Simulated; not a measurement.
`CB(C)Cl` and `BCB(C)C` differ in one atom or group.

PBE0-D4/def2-TZVP geometries, multiplicity 1. Each molecule was computed in one conformer, which needn't be the lowest.

```csv
property,`CB(C)Cl`
size of the dipole moment (PBE/def2-TZVPP) / D,1.50
LUMO energy (PBE0/def2-TZVPP) / eV,-0.67
HOMO energy (PBE/def2-TZVPP) / eV,-6.90
LUMO energy (PBE/def2-TZVPP) / eV,-1.68
LUMO energy (B3LYP/def2-TZVPP) / eV,-0.88
size of the dipole moment (ωB97M-V/def2-TZVPP) / D,1.56
```

(1) Give the same properties after the change, and the shifts. (Estimate.)

## Answers

(1) The program gave:
```csv
property,`BCB(C)C`,shift
size of the dipole moment (PBE/def2-TZVPP) / D,1.08,-0.42
LUMO energy (PBE0/def2-TZVPP) / eV,-1.50,-0.83
HOMO energy (PBE/def2-TZVPP) / eV,-7.20,-0.30
LUMO energy (PBE/def2-TZVPP) / eV,-2.49,-0.81
LUMO energy (B3LYP/def2-TZVPP) / eV,-1.72,-0.84
size of the dipole moment (ωB97M-V/def2-TZVPP) / D,0.95,-0.61
```

With PBE0 the HOMO falls by 0.23 eV and the LUMO falls by 0.83 eV, so the gap narrows by about 0.60 eV. PBE moves the HOMO by -0.30 eV and ωB97M-V by -0.22 eV. Dipoles are sizes alone; their direction can turn.

B3LYP here is the variant with VWN-RPA as its local correlation; programs differ in this.

Positive LUMOs are unbound, so they and the gaps depend on the basis.

Wall-clock times of runs on species here (10 to 15 atoms): PBE0-D4/def2-TZVPP single point (2 runs), 1.9 to 3.4 s each; B97M-V/def2-TZVPP single point, 7 s; PBE0-D4/def2-TZVP relaxation (2 runs), 58 s to 1.7 min each; PBE0-D4/def2-TZVP vibrational analysis, 86 s. They ran on 4 threads of Arm Neoverse V1. The hosts were shared, so the times are rough. The program was a development build.
